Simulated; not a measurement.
The numbers below are computed, except where a source is named.
Question: Level of theory: scalar-relativistic Kohn-Sham, LB94 model potential, spin-polarised, spherical densities, finite nucleus; open shells are filled with parallel spins first (spin-orbit coupling, left out, can overturn this in heavy ions); Fermi nuclear charge, rms radius of each element as measured or else 0.836 A^(1/3) + 0.57 fm (a radial shooting solver on a logarithmic mesh with Libxc functionals). Response by self-consistent Sternheimer equations with the Hartree and adiabatic LDA kernel, the relativistic mass of each level held fixed and spin-orbit coupling left out. For heavy and open-shell atoms this level of theory can miss by tens of per cent. Rank Ag, Nd, Tb, As, Lu, K, Np, Dy (NIST ground configurations) by static dipole polarisability, largest first.

Answer: K 181.0, Nd 149.9, Tb 119.4, Dy 114.2, Np 108.1, Lu 87.91, Ag 33.34, As 31.05 bohr^3.

Time and hardware: 8 timed runs behind this needed 0.61 to 2.7 s of wall time each (median 1.9 s), on one thread (processor not recorded).
